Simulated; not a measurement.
A nucleus of charge 99.9 with 99 electrons, 99 electrons, occupied as [Rn] 5f11 7s2.

Method: Dirac Kohn-Sham, PBEsol, spin-unpolarised, spherical densities, finite nucleus; open shells are shared between the two j in proportion to 2j + 1; Fermi nuclear charge, rms radius 5.85 fm (estimated from 0.836 A^(1/3) + 0.57 fm); computed with a radial shooting solver on a logarithmic mesh with Libxc functionals.

Energy parts (eV):
total: -946439.85
kinetic: 1217080.86
electron-nucleus: -2496396.39
Hartree: 347872.32
exchange-correlation: -14996.65

Orbitals (lengths in bohr, moments of r in powers of bohr; <r^-3> diverges for s and p1/2):
orbital,occ.,eigenvalue (eV),<r^2>,<r^4>,<1/r>,<r^-3>,small-component weight
1s1/2,2,-141749.8,0.0002059,1.250e-07,143.1,-,1.55e-01
2s1/2,2,-27350.23,0.002988,0.00001620,36.93,-,3.71e-02
2p1/2,2,-26493.58,0.002012,8.970e-06,37.00,-,3.74e-02
2p3/2,4,-20680.77,0.003168,0.00001977,25.09,47860,3.04e-02
3s1/2,2,-7088.338,0.01941,0.0005753,13.29,-,1.29e-02
3p1/2,2,-6686.722,0.01725,0.0004783,13.22,-,1.29e-02
3p3/2,4,-5318.819,0.02327,0.0008482,10.06,12310,1.08e-02
3d3/2,4,-4684.673,0.01727,0.0005249,9.963,2211,1.07e-02
3d5/2,6,-4421.528,0.01885,0.0006145,9.384,1613,1.02e-02
4s1/2,2,-1896.404,0.08852,0.01121,5.704,-,4.83e-03
4p1/2,2,-1708.827,0.08723,0.01114,5.602,-,4.74e-03
4p3/2,4,-1337.566,0.1129,0.01851,4.516,3401,3.94e-03
4d3/2,4,-1040.737,0.1099,0.01849,4.344,583.5,3.72e-03
4d5/2,6,-974.7717,0.1178,0.02113,4.140,413.0,3.54e-03
4f5/2,6,-583.4973,0.1065,0.01969,3.902,107.1,3.20e-03
4f7/2,8,-565.1841,0.1102,0.02097,3.825,99.04,3.12e-03
5s1/2,2,-443.9753,0.3615,0.1825,2.592,-,1.68e-03
5p1/2,2,-366.2724,0.3848,0.2103,2.482,-,1.58e-03
5p3/2,4,-269.9217,0.4989,0.3543,2.065,877.0,1.28e-03
5d3/2,4,-155.9678,0.6026,0.5447,1.847,129.1,1.06e-03
5d5/2,6,-141.6865,0.6495,0.6345,1.764,89.56,9.92e-04
6s1/2,2,-70.2107,1.740,4.361,1.083,-,4.11e-04
6p1/2,2,-46.7922,2.155,6.946,0.9640,-,3.32e-04
6p3/2,4,-31.4978,3.080,14.47,0.7821,128.7,2.30e-04
5f5/2,4.71429,-17.2449,1.383,4.102,1.255,12.60,5.39e-04
5f7/2,6.28571,-15.2025,1.488,4.896,1.216,11.25,5.11e-04
7s1/2,2,-10.3087,12.49,232.8,0.3758,-,5.36e-05

The highest occupied level is 7s1/2 at -10.309 eV. The density falls to 0.001 e/bohr^3 at r = 4.69 bohr. The electron density at the nucleus is 1.21e+07 e/bohr^3. Summed over all electrons, <r^2> = 74.60 bohr^2, which gives a Langevin (diamagnetic) susceptibility term of -59.1 x 10^-6 cm^3/mol.

Run time: the calculation behind this needed 0.22 s on one thread (processor not recorded).
